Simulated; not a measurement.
Spin polarisation of the 5f9 shell in the californium ion Cf3+. Start: [Rn] 5f(up 4.5, down 4.5); electrons of 5f are moved from spin down to spin up, other shells keep equal spins. Calculated with a radial shooting solver on a logarithmic mesh with Libxc functionals: scalar-relativistic Kohn-Sham, SCAN, spin-polarised, spherical densities, finite nucleus; meta-GGA in the generalised Kohn-Sham scheme; Fermi nuclear charge, rms radius of each element as measured or else 0.836 A^(1/3) + 0.57 fm.

moment (Bohr magnetons)  E - E(0) (eV)  e(5f up) (eV)  e(5f down) (eV)  6p down minus up (eV)  6s down minus up (eV)  5d down minus up (eV)
0                                0.000        -32.885          -32.885                  0.000                  0.000                  0.000
1                               -0.150        -33.173          -32.571                  0.284                  0.206                  0.648
2                               -0.602        -33.439          -32.220                  0.549                  0.411                  1.305
3                               -1.372        -33.690          -31.820                  0.783                  0.621                  1.976
4                               -2.478        -33.928          -31.367                  0.999                  0.856                  2.667
5                               -3.941        -34.156          -30.859                  1.221                  1.137                  3.381

At moment 5 the spin-polarisation energy is -3.941 eV and the 5f exchange splitting 3.296 eV, that is 0.659 eV per Bohr magneton; E = -I m^2/4 would give I = 0.631 eV.

Timing: 6 timed runs behind this took 0.27 to 0.3 s of wall time each (median 0.29 s), on one thread (processor not recorded).
